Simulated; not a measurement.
Species: the indium ion In3+. Configuration: [Ar] 3d10 4s1.75 4p6 4d10 5s0.25 (fractional occupations, a model configuration). Calculated with a radial shooting solver on a logarithmic mesh with Libxc functionals: Dirac Kohn-Sham, PBE, spin-unpolarised, spherical densities, finite nucleus; Fermi nuclear charge, rms radius 4.6156 fm.

Unscreened Slater integrals over Kohn-Sham orbitals (cm^-1). Large and small components are both included. Empty in this configuration: 5p1/2.

F0(5s1/2,5s1/2): 89354
F0(5s1/2,4d5/2): 107970
G2(5s1/2,4d5/2): 16622
F0(5s1/2,4d3/2): 108180
G2(5s1/2,4d3/2): 16118
F0(5s1/2,4p3/2): 111150
G1(5s1/2,4p3/2): 8024.6
F0(5s1/2,5p1/2): 82702
G1(5s1/2,5p1/2): 55848
F0(4d5/2,4d5/2): 173510
F2(4d5/2,4d5/2): 87005
F4(4d5/2,4d5/2): 57173
F0(4d5/2,4d3/2): 174530
F2(4d5/2,4d3/2): 87507
G2(4d5/2,4d3/2): 87449
G4(4d5/2,4d3/2): 57476
F0(4d5/2,4p3/2): 190340
F2(4d5/2,4p3/2): 95235
G1(4d5/2,4p3/2): 120700
G3(4d5/2,4p3/2): 74133
F0(4d5/2,5p1/2): 95734
G3(4d5/2,5p1/2): 9795.9
F0(4d3/2,4d3/2): 175580
F2(4d3/2,4d3/2): 88037
F0(4d3/2,4p3/2): 191690
F2(4d3/2,4p3/2): 96182
G1(4d3/2,4p3/2): 122110
G3(4d3/2,4p3/2): 75037
F0(4d3/2,5p1/2): 95879
G1(4d3/2,5p1/2): 10930
F0(4p3/2,4p3/2): 212910
F2(4p3/2,4p3/2): 111630
F0(4p3/2,5p1/2): 98002
G2(4p3/2,5p1/2): 5829.3
F0(5p1/2,5p1/2): 77619

The run behind this took 0.13 s of wall time on one thread of Arm Neoverse V2. The host was shared with other jobs, which can slow a run.
